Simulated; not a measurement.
Ts, 117 electrons, occupied as [Rn] 5f14 6d10 7s2 7p5 (a chosen configuration; the ground configuration is not known). Method: Dirac Kohn-Sham, LDA (Slater exchange, VWN5 correlation), spin-unpolarised, spherical densities, finite nucleus; open shells fill j = l - 1/2 first; Fermi nuclear charge, rms radius 6.13 fm (estimated from 0.836 A^(1/3) + 0.57 fm); computed with a radial shooting solver on a logarithmic mesh with Libxc functionals.

X-ray form factor f0, the Fourier transform of the density (f0(0) = 117):

sin(theta)/lambda (1/angstrom)  f0 (electrons)
0.05                                   115.292
0.1                                    110.990
0.15                                   105.558
0.2                                     99.933
0.25                                    94.494
0.3                                     89.373
0.4                                     80.209
0.5                                     72.412
0.6                                     65.772
0.8                                     55.159
1                                       47.208
1.25                                    39.941
1.5                                     34.634
2                                       26.849

The run behind this took 0.28 s of wall time on one thread (processor not recorded).
